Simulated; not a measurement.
Results of a calculation; reference values are marked as such.
Md71+, configuration [Ar] 3d10 4s2. Level of theory: scalar-relativistic Kohn-Sham, SCAN, spin-polarised, spherical densities, finite nucleus; meta-GGA in the generalised Kohn-Sham scheme; Fermi nuclear charge, rms radius 5.89 fm (estimated from 0.836 A^(1/3) + 0.57 fm) (a radial shooting solver on a logarithmic mesh with Libxc functionals).

Unscreened Slater integrals over Kohn-Sham orbitals (eV). They are taken over the spin-up orbitals.

integral    value
F0(4s,4s)  98.364
F0(4s,3d)  122.03
G2(4s,3d)  12.595
F0(4s,3p)  119.98
G1(4s,3p)  12.888
F0(3d,3d)  206.36
F2(3d,3d)  106.09
F4(3d,3d)  68.488
F0(3d,3p)  193.72
F2(3d,3p)  93.136
G1(3d,3p)  101.22
G3(3d,3p)  67.243
F0(3p,3p)  186.71
F2(3p,3p)  92.764

Cost: the calculation behind this took 0.37 s (wall time) on one thread (processor not recorded).
